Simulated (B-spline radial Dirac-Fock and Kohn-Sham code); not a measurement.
**Ionisation of each subshell: Mg²⁺**

System: the Mg²⁺ ion in the configuration [He] 2s2 2p6, inside a Watson sphere of charge -2 and radius 2.7 Å (a model of the Madelung potential; inside it an electron's potential energy is raised by 10.7 eV); nuclear rms radius 3.057 fm (A = 24).

Input file task.json (cfg lists n, l and occupation; rrms is the nuclear radius in fm):

```json
{"items": [{
  "Z": 12,
  "q": 2,
  "cfg": [[1, 0, 2], [2, 0, 2], [2, 1, 6]],
  "A": 24,
  "rrms": 3.057,
  "watson": [-2, 2.7],
  "do": ["binding"]
}]}
```

Launch: `python xray_run.py task.json out`

Calculated with an atomic code on a B-spline grid, using Dirac-Fock energy differences between relaxed states, corrected for Breit and QED terms. Correlation energy is missing from these numbers. Energies are counted from the vacuum level.

All terms are in eV, carry their sign (relaxation lowers the binding energy) and add up to the binding energy; ⟨r⟩ is the mean radius of the orbital in the initial state.

```tsv
subshell	−ε (Koopmans)	relaxation	Breit	QED	binding energy	⟨r⟩ (bohr)
1s	1346.2	-22.03	-0.61	-0.24	1323.3	0.130
2s	111.7	-2.69	-0.02	-0.02	109.0	0.689
2p1/2	71.33	-3.18	-0.03	0.00	68.13	0.679
2p3/2	71.02	-3.15	-0.01	0.00	67.86	0.681
```

For the deepest level, K (1s), the Breit terms make up -0.046 % of the binding energy, QED -0.018 % and orbital relaxation -1.665 %.

Spin-orbit splittings: 2p 0.27 eV.
